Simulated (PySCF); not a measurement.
Family: icosahedral heteroboranes. Isolated molecules, 0 K electronic values unless said otherwise. Each species was relaxed from one start; no search for lower structures was made at this level. In the def2 sets, heavy atoms carry core potentials.

Method: ωB97X-D3(BJ)/def2-SVPD // PBE0-D3(BJ)/def2-SVP run with PySCF. All candidates: neutral, multiplicity 1. 

HOMO–LUMO gap: 11.88 eV
HOMO: -11.59 eV
dipole moment: 3.51 D

**Question.** Which member has these values?
(A) NB11H12
(B) SB11H11
(C) SeB11H11
(D) para-Si2B10H12

**Answer.** B, SB11H11. The others give para-Si2B10H12: 12.16 eV, -11.05 eV, 0.00 D; SeB11H11: 11.40 eV, -11.45 eV, 4.36 D; NB11H12: 12.25 eV, -11.45 eV, 4.62 D
